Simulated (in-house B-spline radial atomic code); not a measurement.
The numbers below are computed, except where a source is named.
**Extrapolating the RPA correlation energy in partial waves: neutral nobelium**

All-electron RPA on PBE0 orbitals from an all-electron radial atomic-structure program (B-spline basis), scalar-relativistic (spin-free one-electron X2C), finite nucleus, configuration [Rn] 5f14 7s2. Without the two-electron picture change, the correlation of inner shells comes somewhat too large for so heavy an element. With empty states up to angular momentum L the sums are:

```
L  E_c(L) (hartree)
5         -8.223488
6         -8.839547
7         -9.171695
8         -9.364596
9         -9.478967
```

For large l each further wave adds A/(l + 1/2)⁴, because the basis must build the cusp where two electrons meet.

Question: Estimate the limit from L = 8 and L = 9.

Answer: Wave 9 adds -0.114371, against a sum of (l + 1/2)⁻⁴ of 1.22774e-04, so A = -931.56. The sum over l > 9 is ζ(4, 10.5) = 3.3168e-04, close to 1/(3 × 10³) = 3.3333e-04. The tail is -0.308980 and the limit -9.78795 hartree.

Question: How good is the estimate?

Answer: A run to L = 11 sums to -9.59527 and extrapolates to -9.74766 hartree, 17.45 millihartree from the run before, so it has not settled and is itself too deep. The estimate differs from that by -40.28 millihartree, while the bare sum at L = 9 misses 268.7 millihartree (2.8 %).

Run times: 7 timed runs behind this took 5.1 to 10 s of wall time each (median 7.6 s), on one thread (processor not recorded).
